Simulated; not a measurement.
Reaction (isomerisation): `C#[C][AlH][CH2]C` → `C[C]1=C[CH2][AlH]1`

Program: an electronic-structure code. Geometries: PBE0-D4/def2-TZVP. ΔE: electronic, gas phase. CCSD(T)/CBS adds triple-zeta CCSD(T) − MP2 to the extrapolated MP2 energy (def2 sets, frozen cores). DFT in def2-TZVPP. B3LYP here is the variant with VWN-RPA as its local correlation; programs differ in this. One conformer a species, not always the lowest.

`C#[C][AlH][CH2]C`:

Cartesian coordinates in Å:
```
C 2.399 -1.279 -1.408
C 1.898 -0.450 -0.680
Al 1.070 0.842 0.463
C -0.861 0.769 0.745
C -1.615 -0.344 0.018
H 2.845 -2.006 -2.049
H 1.992 1.935 1.145
H -1.268 1.752 0.471
H -1.030 0.703 1.828
H -1.251 -1.333 0.307
H -1.491 -0.272 -1.066
H -2.688 -0.316 0.227
```

`C[C]1=C[CH2][AlH]1`:

```xyz
12

C    -1.489   -1.276    0.251
C    -0.474   -0.243   -0.084
C     0.704   -0.068    0.556
C     1.588    1.056    0.038
Al    0.068    1.232   -1.191
H    -2.448   -0.816    0.506
H    -1.683   -1.929   -0.605
H    -1.180   -1.904    1.093
H     1.018   -0.692    1.402
H     1.783    1.828    0.786
H     2.555    0.705   -0.332
H    -0.442    2.106   -2.420
```

CCSD(T)/CBS gives -21.2 kJ/mol.

Another level gave -52.4 kJ/mol. Which?
A. r2SCAN/def2-TZVPP
B. PBE0/def2-TZVPP
C. B3LYP/def2-TZVPP
D. HF/def2-TZVPP

B. PBE0 -52.4, B3LYP -20.6, r2SCAN -39.3, HF/def2-TZVPP -2.2 kJ/mol.

Largest T1 diagnostic among the species: 0.011.

From PBE to PBE0 (25 % exact exchange), in def2-TZVPP and without D4, ΔE moves by −4.4 kJ/mol. The D4 term adds −3.3 kJ/mol with B3LYP and −1.4 kJ/mol with PBE0; it sums over pairs of atoms, weighted by their polarisabilities, and B3LYP, whose exchange is more repulsive, gets the larger term.

CCSD(T)/CBS has its own doubt, a few kJ/mol and more with outer-core shells, so smaller differences from it don't rank the levels.

Wall-clock times of runs on species here (12 atoms): PBE0-D4/def2-TZVPP single point (2 runs), 2.9 to 3 s each; PBE0-D4/def2-TZVP relaxation (2 runs), 33 to 50 s each; CCSD(T)/def2-TZVPP single point (2 runs), 2 to 2.6 min each. They ran on 4 threads of Arm Neoverse V1. The hosts were shared, and the program was a development build.
